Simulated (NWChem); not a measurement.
```csv
,SMILES,formula,geometry optimised at
A,[CH3][Ga]([CH3])[F],C2H6FGa,PBE-D3(BJ)/def2-SVP
B,[SiH3]B([SiH3])O,BSi2H7O,PBE-D3(BJ)/def2-SVP
C,OB1CCC1,C3H7BO,PBE-D3(BJ)/def2-SVP
D,O=C1O[SiH2]O1,CH2O3Si,PBE-D3(BJ)/def2-SVP
```

Q: Rank by dipole moment, lowest first, as NWChem gives it at TPSS/6-31G*. Flexible species stand in one conformer each, which need not be the lowest.

A: C (1.46 D), B (1.96 D), A (2.53 D), D (4.42 D)
